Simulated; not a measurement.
C2H3AlF2 (`C=[CH][Al]([F])[F]`). Total charge 0; spin multiplicity 1.

Cartesian coordinates in Å:
```
C 1.1524 0.3919 0.6908
C -0.1681 0.2033 0.6424
Al -0.9984 -0.4630 -0.9507
F -2.6160 -0.7162 -1.0711
F -0.0766 -0.8040 -2.2675
H 1.7975 0.1785 -0.1576
H 1.6544 0.7688 1.5796
H -0.7454 0.4408 1.5341
```

Task: List the harmonic frequencies (cm⁻¹, unscaled) at PBE0-D4/def2-TZVP. (Best estimate.)

Result: The calculation gave: 85, 110, 236, 250, 320, 474, 604, 830, 919, 1013, 1028, 1063, 1286, 1443, 1650, 3121, 3146, 3204.

Task: Is this a minimum?

Result: Yes, all 18 modes are real.

Task: Give the ideal-gas thermochemistry at 298.15 K and 1 bar (rigid rotor, harmonic oscillator; point group Cs, symmetry number 1).

Result: Zero-point energy 124.3 kJ/mol; H(298) − E = 143.4 kJ/mol; entropy 334.0 J/(mol·K), of which translation 165.3, rotation 111.4, vibration 57.3; G(298) − E = 43.8 kJ/mol. Modes under 100 cm⁻¹ are hindered rotations or soft bends, so the harmonic entropy is rough.

Wall-clock times of runs on this molecule (8 atoms): PBE0-D4/def2-TZVP relaxation, 22 s; PBE0-D4/def2-TZVP vibrational analysis, 1.9 min. They ran on 2 threads (processor not recorded). The program was a development build.
